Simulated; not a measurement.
Species: Rg I. Configuration: [Rn] 5f14 6d10 7s1 (a chosen configuration; the ground configuration is not known). Calculated with a radial shooting solver on a logarithmic mesh with Libxc functionals: non-relativistic Kohn-Sham, BP86, spin-unpolarised, spherical densities, point nucleus; relativity is left out, which matters for an element this heavy.

Normalised radial functions P(r) = r R(r), r in bohr:

| r | 6s | 7p |
|---|---|---|
| 0.0008901 | 0.0417 | 0.0002 |
| 0.001246 | 0.0560 | 0.0004 |
| 0.001743 | 0.0740 | 0.0008 |
| 0.002439 | 0.0953 | 0.0015 |
| 0.00344 | 0.1187 | 0.0028 |
| 0.004814 | 0.1389 | 0.0051 |
| 0.006736 | 0.1479 | 0.0090 |
| 0.009427 | 0.1326 | 0.0150 |
| 0.0133 | 0.0755 | 0.0237 |
| 0.01861 | -0.0284 | 0.0332 |
| 0.02604 | -0.1575 | 0.0390 |
| 0.03644 | -0.2361 | 0.0325 |
| 0.05139 | -0.1489 | 0.0044 |
| 0.07192 | 0.1203 | -0.0363 |
| 0.1006 | 0.3277 | -0.0526 |
| 0.1408 | 0.1085 | -0.0054 |
| 0.1986 | -0.3812 | 0.0668 |
| 0.278 | -0.2752 | 0.0412 |
| 0.389 | 0.4536 | -0.0748 |
| 0.5443 | 0.4904 | -0.0823 |
| 0.7678 | -0.5191 | 0.0795 |
| 1.074 | -1.1259 | 0.1676 |
| 1.503 | -0.7982 | 0.0368 |
| 2.104 | -0.2801 | -0.2033 |
| 2.968 | -0.0466 | -0.3961 |
| 4.153 | -0.0034 | -0.4570 |
| 5.811 | -0.0001 | -0.3859 |
| 8.132 | 0.0000 | -0.2411 |
| 11.47 | 0.0000 | -0.1107 |
| 16.05 | 0.0000 | -0.0355 |

6s: eigenvalue -71.678 eV, 5 radial nodes at r = 0.0172, 0.0629, 0.152, 0.318, 0.655 bohr, <r> = 1.19 bohr, 90 % of the charge inside 1.68 bohr. 7p (empty): eigenvalue -0.937 eV, 5 radial nodes at r = 0.0534, 0.144, 0.315, 0.661, 1.59 bohr, <r> = 5.42 bohr, 90 % of the charge inside 8.59 bohr.

Cost: the run behind this took 0.18 s (wall time) on one thread (processor not recorded).
